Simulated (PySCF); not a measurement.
A small calculation by hand: oscillator strength and radiative lifetime

GeFCl2Br, SMILES [F][Ge]([Cl])([Cl])[Br].

Geometry: B3LYP-D3(BJ)/def2-SVP.

TDDFT-PBE/def2-SVPD (PySCF 2.14.0) puts the first singlet state with f over 0.02 at 5.42 eV (vertical), with the transition dipole (0.490, 0.131, 0.000) in atomic units.

Problem. Find the oscillator strength, the wavelength and the radiative lifetime that this transition would have in vacuum if emission retraced absorption.

Solution. 
|μ|² = 0.2573 au, so |μ| = 1.29 D. ΔE = 5.42/27.211 = 0.1992 hartree. f = (2/3) ΔE |μ|² = 0.034 (the program prints 0.034).
λ = 1239.84/5.42 = 229 nm; ν = 43715 cm⁻¹.
Einstein's coefficient A = 0.6670 ν² f s⁻¹ (ν in cm⁻¹) = 4.4e7 s⁻¹, so τ = 1/A = 23 ns. This state is S5; the lower singlets have f = 0.004, 0.005, 0.008, 0.009. The figure is the radiative limit of this one transition; relaxation, internal conversion, crossing to triplets and a medium change what is measured.
